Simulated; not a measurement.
Reaction: H2S2 (SMILES SS) → H2S2+ (parent SMILES SS, doublet) + e-
Each species at its own B3LYP-D3(BJ)/def2-TZVP minimum.

Quantity: adiabatic ionisation energy (0 K, harmonic B3LYP-D3(BJ) zero-point energies), in eV. Radicals and triplets start from unrestricted determinants; spin-orbit coupling is neglected. CBS(X,Y): correlation extrapolated as X^-3, Hartree-Fock from the larger set (Q,5: extrapolated as (X+1)exp(-9√X)). A bracket is a step between two methods taken in the basis named. The functionals are non-relativistic, so their misses hold any scalar relativity. '+ core + X2C': CCSD(T) terms for core correlation (cc-pwCVTZ, 1s frozen past Ne) and scalar relativity (cc-pVTZ-DK). The UHF reference of H2S2+ (parent SMILES SS, doublet) is spin-contaminated (<S^2> up to 0.03 over the pure value in the sets run). The spin of H2S2+ (parent SMILES SS, doublet) was assumed, and the state is the lowest solution found for it.

CCSD(T)/CBS(cc-pV(Q+d)Z,cc-pV(5+d)Z) + [CCSDT(Q) - CCSD(T)]/cc-pV(T+d)Z + core + X2C gives 9.07 eV.

Problem. What does PBE/def2-TZVPD give here, and how do the other levels compare?

Solution. PBE gives 8.78 eV, 0.29 eV below it. Differences of the others: r2SCAN/def2-TZVPD -0.25; CCSD(T)/CBS(cc-pV(Q+d)Z,cc-pV(5+d)Z) + core + X2C 0.01 eV. Nearer than PBE: r2SCAN/def2-TZVPD, CCSD(T)/CBS(cc-pV(Q+d)Z,cc-pV(5+d)Z) + core + X2C.
